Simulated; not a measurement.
Reactions of C₄H₈BF (`BCC=C(C)F`).

Isolated molecules relaxed with PBE0-D4/def2-TZVP; ΔE leaves out vibrations. CCSD(T)/CBS is the MP2 limit (def2-TZVPP, def2-QZVPP) plus CCSD(T) − MP2 in def2-TZVPP, frozen cores. This one scheme is used for every species, atoms too. Double bonds are as drawn, so ΔE can hold a change between cis and trans. Functionals use def2-TZVPP. No spin–orbit coupling; open shells (•) take unrestricted orbitals. Spin–orbit coupling would lower the free atoms: a little for B, C, F. For Br outer-core shells are correlated without core-valence functions, so the limit isn't a true one: a few kJ/mol of doubt a bond, and 10 to 20 or more in all where bonds break to atoms. Scalar relativity is left out up to krypton. One conformer a species, not always the lowest. Close contacts that the SMILES don't draw, and that count in the energies: Br···B 2.32 Å in `BCBr`.

| reaction | ωB97M-V (kJ/mol) | B2PLYP (kJ/mol) |
| --- | --- | --- |
| `BC/C=C(/C)F` + `CB(N)N` → `BNB(C)N` + `C/C=C(/C)F` | -124 | -131 |
| `BC/C=C(/C)F` → `C[C@@H](F)[C@@H]1BC1` | 51 | 58 |
| `BC/C=C(/C)F` + `C=CS` → `BSC=C` + `C/C=C(/C)F` | -97 | -106 |
| `BC/C=C(/C)F` + HBr → `C/C(F)=C/Br` + `BC` | 32 | 25 |
| `BC/C=C(/C)F` → `C=C(C)B(C)F` | -257 | -264 |
| `BC/C=C(/C)F` + `C[SiH](O)Br` → `BO[SiH](C)Br` + `C/C=C(/C)F` | -127 | -136 |
| `BC/C=C(/C)F` → B• + 4 C• + F• + 8 H• | 5638 | 5571 |
| `BC/C=C(/C)F` + HBr → `BCBr` + `C=C(C)F` | 14 | 8 |
| `BC/C=C(/C)F` → `B/C=C(/C)F` + `[CH2]` (triplet) | 418 | 399 |
| `BC/C=C(/C)F` + `B[NH][AlH2]` → `BC[N](B)[AlH2]` + `C=C(C)F` | 54 | 54 |

(1) Give the CCSD(T)/CBS values in the same order. (Best estimate.)

Largest T1 diagnostic: 0.014, for `BSC=C`.

Answers

(1) Computed: -127, 53, -103, 31, -265, -130, 5597, 9, 415, 53 kJ/mol.

Wall times of runs on species here (2 to 14 atoms): PBE0-D4/def2-TZVPP single point (19 runs), 0.5 to 4.5 s each; PBE0-D4/def2-TZVP vibrational analysis (15 runs), 1.9 s to 4.3 min each. They ran on 2 to 4 threads of various AMD EPYC, Arm Neoverse and Intel Xeon processors (where recorded). Some hosts were shared with other jobs. The program was a development build.
